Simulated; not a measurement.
Input for the program:
Input:
```yaml
crystal:
  periodic: [false, false, false]
  atoms:
    - {symbol: Ge, position_ang: [0.01662620, 0.00626078, 1.00353305]}
    - {symbol: Br, position_ang: [1.08727208, -1.65040649, -0.46661885]}
    - {symbol: Br, position_ang: [-1.10247318, 1.64468236, -0.45089707]}
basis:
  gaussian:
    orbitals: def2-SV_P_.json
hamiltonian:
  xc: cam_b3lyp
magnetization: {spin_polarized: true, initial_magnetization: 2}
```
The basis file holds def2-SV(P) in the JSON format of the Basis Set Exchange. The run is set to the triplet of GeBr2, an excited state: the ground state is a closed-shell singlet.

Problem. What is the computed <S^2> (CAM-B3LYP/def2-SV(P))?

Solution. 2.012

Problem. Give the total energy at the level CAM-B3LYP/def2-SV(P).

Solution. -7224.7862 Eh

Problem. Roughly what does it cost on one core?

Solution. roughly 11 core-seconds.
